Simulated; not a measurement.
Reaction (cleavage of the B–Al bond): `[BH2][AlH][CH2][SiH3]` + `FC1N[SiH2]1` → `BN1[SiH2]C1F` + `[AlH2][CH2][SiH3]`

Calculated with an electronic-structure code (gas phase, PBE0-D4/def2-TZVP geometries, no zero-point term in ΔE). CCSD(T)/CBS is the MP2 limit (def2-TZVPP, def2-QZVPP) plus CCSD(T) − MP2 in def2-TZVPP, frozen cores. DFT in def2-TZVPP. One conformer a species, not always the lowest.

**Question.** Is it downhill or uphill in electronic energy at CCSD(T)/CBS, and by how much? (Best estimate.)

**Answer.** Computed: Downhill: ΔE = -162.6 kJ/mol.

**Question.** What do these levels give: r2SCAN-D4, PBE, HF/def2-TZVPP, MP2/def2-TZVPP, MP2/def2-QZVPP, MP2/CBS(def2)? (Estimate.)

**Answer.** Computed: r2SCAN-D4 -164.4, PBE -156.8, HF/def2-TZVPP -168.2, MP2/def2-TZVPP -173.3, MP2/def2-QZVPP -172.0, MP2/CBS(def2) -170.9 kJ/mol.

Largest T1 diagnostic among the species: 0.014.

The D4 term adds −3.1 kJ/mol with B3LYP and −1.5 kJ/mol with PBE0; it sums over pairs of atoms, weighted by their polarisabilities, and B3LYP, whose exchange is more repulsive, gets the larger term.

B3LYP here is the variant with VWN-RPA as its local correlation; programs differ in this.

Wall-clock times of runs on species here (8 to 12 atoms): PBE0-D4/def2-TZVPP single point (4 runs), 1.7 to 4.3 s each on 2 to 4 threads; PBE0-D4/def2-TZVP vibrational analysis (3 runs), 61 s to 3.5 min each on 2 threads. They ran on various Arm Neoverse and Intel Xeon processors. The hosts were shared with other jobs. The program was a development build.
